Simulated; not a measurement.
Results of a calculation; reference values are marked as such.
Mt, configuration [Rn] 5f14 6d7 7s2 (a chosen configuration; the ground configuration is not known). Level of theory: Dirac Kohn-Sham, revPBE, spin-unpolarised, spherical densities, point nucleus; open shells fill j = l - 1/2 first (a radial shooting solver on a logarithmic mesh with Libxc functionals).

Normalised radial functions P(r) = r R(r) (large component), r in bohr:

| r | 6p3/2 | 6d3/2 |
|---|---|---|
| 0.0007405 | 0.0015 | 0.0000 |
| 0.000862 | 0.0020 | 0.0001 |
| 0.001012 | 0.0027 | 0.0001 |
| 0.001178 | 0.0035 | 0.0001 |
| 0.001382 | 0.0047 | 0.0001 |
| 0.001609 | 0.0061 | 0.0002 |
| 0.001888 | 0.0081 | 0.0003 |
| 0.002198 | 0.0105 | 0.0004 |
| 0.002579 | 0.0137 | 0.0005 |
| 0.003003 | 0.0177 | 0.0007 |
| 0.003524 | 0.0231 | 0.0010 |
| 0.004135 | 0.0299 | 0.0014 |
| 0.004814 | 0.0380 | 0.0020 |
| 0.005649 | 0.0485 | 0.0028 |
| 0.006577 | 0.0607 | 0.0040 |
| 0.007718 | 0.0761 | 0.0057 |
| 0.008985 | 0.0933 | 0.0080 |
| 0.01054 | 0.1139 | 0.0114 |
| 0.01227 | 0.1353 | 0.0158 |
| 0.0144 | 0.1588 | 0.0223 |
| 0.01677 | 0.1802 | 0.0305 |
| 0.01968 | 0.1990 | 0.0421 |
| 0.02291 | 0.2097 | 0.0563 |
| 0.02688 | 0.2086 | 0.0751 |
| 0.03155 | 0.1896 | 0.0977 |
| 0.03673 | 0.1506 | 0.1222 |
| 0.0431 | 0.0851 | 0.1491 |
| 0.05018 | 0.0016 | 0.1725 |
| 0.05888 | -0.0999 | 0.1895 |
| 0.06855 | -0.1936 | 0.1920 |
| 0.08044 | -0.2654 | 0.1727 |
| 0.09365 | -0.2829 | 0.1277 |
| 0.1099 | -0.2270 | 0.0510 |
| 0.1279 | -0.1000 | -0.0436 |
| 0.1501 | 0.0873 | -0.1487 |
| 0.1762 | 0.2736 | -0.2319 |
| 0.2051 | 0.3810 | -0.2616 |
| 0.2407 | 0.3577 | -0.2178 |
| 0.2802 | 0.1874 | -0.1013 |
| 0.3288 | -0.1018 | 0.0754 |
| 0.3828 | -0.3815 | 0.2469 |
| 0.4492 | -0.5521 | 0.3684 |
| 0.523 | -0.5092 | 0.3789 |
| 0.6137 | -0.2384 | 0.2607 |
| 0.7145 | 0.1574 | 0.0473 |
| 0.8384 | 0.5874 | -0.2295 |
| 0.9761 | 0.8927 | -0.4822 |
| 1.145 | 1.0351 | -0.6850 |
| 1.344 | 0.9925 | -0.7941 |
| 1.565 | 0.8299 | -0.8087 |
| 1.836 | 0.6036 | -0.7482 |
| 2.138 | 0.3964 | -0.6442 |
| 2.509 | 0.2244 | -0.5125 |
| 2.921 | 0.1150 | -0.3864 |
| 3.427 | 0.0490 | -0.2675 |
| 3.99 | 0.0186 | -0.1759 |
| 4.682 | 0.0056 | -0.1051 |
| 5.451 | 0.0015 | -0.0597 |
| 6.397 | 0.0003 | -0.0300 |
| 7.447 | 0.0000 | -0.0139 |
| 8.739 | 0.0000 | -0.0053 |

6p3/2: eigenvalue -43.182 eV, 4 radial nodes at r = 0.0503, 0.140, 0.312, 0.675 bohr, <r> = 1.33 bohr, 90 % of the charge inside 1.91 bohr. 6d3/2: eigenvalue -6.933 eV, 3 radial nodes at r = 0.120, 0.308, 0.735 bohr, <r> = 1.90 bohr, 90 % of the charge inside 2.93 bohr.

Cost: the run behind this took 0.26 s on one thread (processor not recorded).
